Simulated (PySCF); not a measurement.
Electron correlation in Ti⁺ (titanium, charge +1)

[Ar] 3d1 4s2, 2D determinant (an excited configuration). All numbers are calculated (PySCF 2.14, no relativity, point nucleus, in def2-TZVPPD (6s6p4d2f1g, 67 functions)). Frozen: [Ne]; 11 electrons correlated.

| level | correlation energy (mhartree) |
| --- | --- |
| CCSD | -303.10 |
| (T) | -12.25 |
| CCSD(T) | -315.35 |

Diagnostics: T1 = 0.013, D1 = 0.0461, largest double amplitude 0.105.

Cost of the coupled-cluster step: of the order of 14 core-seconds, for 11 correlated electrons.

This basis was not built for core-valence correlation, so the inner-shell part is incomplete.
